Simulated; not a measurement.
All-electron atom: Fl XXIX in [Hg] 5f(5/2: 5, 7/2: 1) (not the ground configuration).

All-electron calculation, Dirac Kohn-Sham, PBE, spin-unpolarised, spherical densities, finite nucleus; Fermi nuclear charge, rms radius 6.1 fm (estimated from 0.836 A^(1/3) + 0.57 fm). Program: a radial shooting solver on a logarithmic mesh with Libxc functionals.

Energy parts (hartree):
| part | energy |
|---|---|
| total | -49430.3168 |
| kinetic | 72199.4455 |
| electron-nucleus | -135993.3871 |
| Hartree | 15061.1458 |
| exchange-correlation | -697.5210 |

Orbitals (lengths in bohr, moments of r in powers of bohr; r(max) is where P^2 peaks):
| orbital | occ. | eigenvalue (hartree) | <r^4> | r(max) |
|---|---|---|---|---|
| 1s1/2 | 2 | -7411.370 | 5.567e-08 | 0.005021 |
| 2s1/2 | 2 | -1541.142 | 6.574e-06 | 0.03342 |
| 2p1/2 | 2 | -1506.196 | 3.359e-06 | 0.02144 |
| 2p3/2 | 4 | -1064.703 | 0.00001081 | 0.03385 |
| 3s1/2 | 2 | -434.7562 | 0.0002381 | 0.09660 |
| 3p1/2 | 2 | -416.8372 | 0.0001898 | 0.08752 |
| 3p3/2 | 4 | -309.6981 | 0.0004391 | 0.1115 |
| 3d3/2 | 4 | -280.8531 | 0.0002628 | 0.08409 |
| 3d5/2 | 6 | -262.9802 | 0.0003235 | 0.08987 |
| 4s1/2 | 2 | -144.3510 | 0.004427 | 0.2139 |
| 4p1/2 | 2 | -135.3998 | 0.004217 | 0.2078 |
| 4p3/2 | 4 | -104.5165 | 0.008596 | 0.2512 |
| 4d3/2 | 4 | -90.44279 | 0.008037 | 0.2371 |
| 4d5/2 | 6 | -85.53651 | 0.009493 | 0.2480 |
| 4f5/2 | 6 | -67.16009 | 0.007519 | 0.2018 |
| 4f7/2 | 8 | -65.69798 | 0.008116 | 0.2064 |
| 5s1/2 | 2 | -56.92603 | 0.05946 | 0.4226 |
| 5p1/2 | 2 | -52.81223 | 0.06323 | 0.4248 |
| 5p3/2 | 4 | -43.37773 | 0.1190 | 0.5017 |
| 5d3/2 | 4 | -37.21605 | 0.1415 | 0.5127 |
| 5d5/2 | 6 | -35.80128 | 0.1629 | 0.5326 |
| 5f5/2 | 5 | -28.26477 | 0.2183 | 0.5488 |
| 5f7/2 | 1 | -27.89845 | 0.2312 | 0.5579 |
| 6s1/2 | 2 | -28.57199 | 0.5895 | 0.7762 |

The highest occupied level is 5f7/2 at -759.16 eV. The electron density at the nucleus is 4.197e+07 e/bohr^3. The density falls to 0.001 e/bohr^3 at r = 1.58 bohr. Summed over all electrons, <r^2> = 11.51 bohr^2, which gives a Langevin (diamagnetic) susceptibility term of -9.11 x 10^-6 cm^3/mol.

Timing: the calculation behind this took 0.13 s on one thread (processor not recorded).
